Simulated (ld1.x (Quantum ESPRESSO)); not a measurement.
# calcium: RRKJ pseudisation with PBE, scalar-relativistic reference atom.

Ca (Z = 20), norm-conserving RRKJ (Kleinman–Bylander form), made with ld1.x (Quantum ESPRESSO) 7.5 (PBE, scalar-relativistic). Core [Ne], reference 3s2 3p6 3d0 4s2 4p0. Waves: 3s (bound): rc 1.30 bohr; 3d (bound, empty): rc 2.25 bohr; 3p (bound): rc 1.10 bohr. Local part: the p channel. Core correction: none.

Occupied shells without a wave of their own: 4s. They enter only through the test configuration that unscreens the potential.

All-electron outer shells of the reference configuration (PBE, scalar-relativistic, ld1.x):

```tsv
shell	level (eV)	outermost node (bohr)	outermost maximum (bohr)
2s	-414.37	0.10	0.30
2p	-334.74	–	0.25
3s	-47.09	0.45	0.99
3p	-28.01	0.42	1.04
4s	-3.77	1.43	3.42
3d	-1.95	–	1.27
4p	-1.40	1.63	4.39
```

(1) Does this generation succeed?

## Answers

(1) No. ld1.x (Quantum ESPRESSO) 7.5 stopped with "compute_phi: phi has nodes before r_c": the RRKJ expansion in Bessel functions gave a pseudo-wave with a node inside its radius. Before that it printed "This function has    1 nodes for 0 < r <    1.290".

The calculation behind this lasted 0.11 s of wall time on one thread (processor not recorded).
